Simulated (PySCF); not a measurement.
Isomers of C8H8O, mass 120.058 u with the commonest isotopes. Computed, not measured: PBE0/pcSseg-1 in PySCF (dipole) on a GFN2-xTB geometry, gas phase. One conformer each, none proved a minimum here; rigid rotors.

Question: Order these by dipole moment, largest first.
A. `[CH2:1]=[CH:2][c:3]1[cH:4][cH:5][cH:6][cH:7][c:8]1[OH:9]` with C1–C2–C3–C4 8°, C7–C8–O9–H 0°
B. `CC1=CC=CC(=O)C=C1`
C. `[CH2:1]=[CH:2]/[C:3]([CH:4]=[O:5])=[CH:6]\[C:7]#[C:8][CH3:9]` with C1–C2–C3–C4 -14°, C2–C3–C4–O5 176°

Answer: B (5.05 D), C (4.04 D), A (1.62 D).

Question: Order these by out-of-plane moment Σ m c² = (Ia + Ib − Ic)/2, smallest first.
A. `[CH2:1]=[CH:2]/[C:3]([CH:4]=[O:5])=[CH:6]\[C:7]#[C:8][CH3:9]` with C1–C2–C3–C4 -14°, C2–C3–C4–O5 176°
B. `Cc1ccc(ccc1)=O`
C. `[CH2:1]=[CH:2][c:3]1[cH:4][cH:5][cH:6][cH:7][c:8]1[OH:9]` with C1–C2–C3–C4 8°, C7–C8–O9–H 0°

Answer: C (0.18 u·Å²), B (1.56 u·Å²), A (2.09 u·Å²).

Question: Order these by rotational constant C, largest first.
A. `[CH2:1]=[CH:2][c:3]1[cH:4][cH:5][cH:6][cH:7][c:8]1[OH:9]` with C1–C2–C3–C4 8°, C7–C8–O9–H 0°
B. `Cc1cccc(=O)cc1`
C. `[CH2:1]=[CH:2]/[C:3]([CH:4]=[O:5])=[CH:6]\[C:7]#[C:8][CH3:9]` with C1–C2–C3–C4 -14°, C2–C3–C4–O5 176°

Answer: A (981.9 MHz), B (926.0 MHz), C (647.4 MHz).

```csv
SMILES,point group,Ia (u·Å²),Ib (u·Å²),Ic (u·Å²),κ,μa (D),μb (D),μc (D)
Cc1cccc(=O)cc1,Cs,146.85,402.04,545.78,-0.74,4.99,0.82,0.01
C=C/C(C=O)=C\C#CC,C1,186.31,598.51,780.64,-0.81,3.10,2.57,0.16
C=Cc1ccccc1O,near Cs,191.65,323.40,514.68,-0.30,1.49,0.63,0.02
```

Timing: 3 timed runs behind this (PBE0/pcSseg-1 NMR shielding; inputs of 17 atoms) took 20 s to 2.4 min of wall time each, on one thread of Intel Xeon 6975P-C or Intel Xeon at 2.5 GHz (where recorded). Some hosts were shared, so the times are rough.
